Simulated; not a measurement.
Reaction (formal exchange of groups at a Ge–O bond): `C=C(N)[O][GeH3]` + `CC(F)F` → `C[C](F)(F)[GeH3]` + `C=C(N)O`

Computed with an electronic-structure code on PBE0-D4/def2-TZVP structures; ΔE is electronic, products minus reactants. CCSD(T)/CBS is the MP2 limit (def2-TZVPP, def2-QZVPP) plus CCSD(T) − MP2 in def2-TZVPP, frozen cores. Functionals use def2-TZVPP. B3LYP here is the variant with VWN-RPA as its local correlation; programs differ in this. For Ge outer-core shells are correlated without core-valence functions, which leaves a few kJ/mol of doubt a bond. Scalar relativity is left out up to krypton. Each species was taken in one conformer, which may not be the lowest.

Question: Is it downhill or uphill in electronic energy at CCSD(T)/CBS, and by how much? (An estimate is asked.)

Answer: The calculation gave: Uphill: ΔE = +14.7 kcal/mol.

Question: What do these levels give: PBE-D4, r2SCAN-D4, B3LYP-D4, r2SCAN, B3LYP, HF/def2-TZVPP, MP2/def2-TZVPP, SCS-MP2/def2-TZVPP, CCSD(T)/def2-TZVPP, MP2/def2-QZVPP, HF/CBS(def2), CCSD/CBS(def2)? (An estimate is asked.)

Answer: The calculation gave: PBE-D4 12.3, r2SCAN-D4 13.6, B3LYP-D4 15.0, r2SCAN 13.6, B3LYP 14.7, HF/def2-TZVPP 19.7, MP2/def2-TZVPP 16.6, SCS-MP2/def2-TZVPP 17.6, CCSD(T)/def2-TZVPP 16.1, MP2/def2-QZVPP 15.9, HF/CBS(def2) 19.8, CCSD/CBS(def2) 15.0 kcal/mol.

Largest T1 diagnostic among the species: 0.012.

In def2-TZVPP, CCSD(T) changes the Hartree–Fock value by −3.5 kcal/mol (the triples alone add −0.3 kcal/mol) and MP2 changes it by −3.0 kcal/mol. From PBE to PBE0 (25 % exact exchange), in def2-TZVPP and without D4, ΔE moves by +1.2 kcal/mol.

Wall-clock times of runs on species here (8 to 12 atoms): PBE-D4/def2-TZVPP single point (4 runs), 2.3 to 4 s each; B3LYP-D4/def2-TZVPP single point (4 runs), 2.9 to 7 s each; PBE0-D4/def2-TZVP relaxation (4 runs), 15 to 48 s each; CCSD(T)/def2-TZVPP single point (4 runs), 63 s to 7.1 min each. They ran on 2 to 4 threads of various Arm Neoverse processors (where recorded). Some hosts were shared with other jobs. The program was a development build.
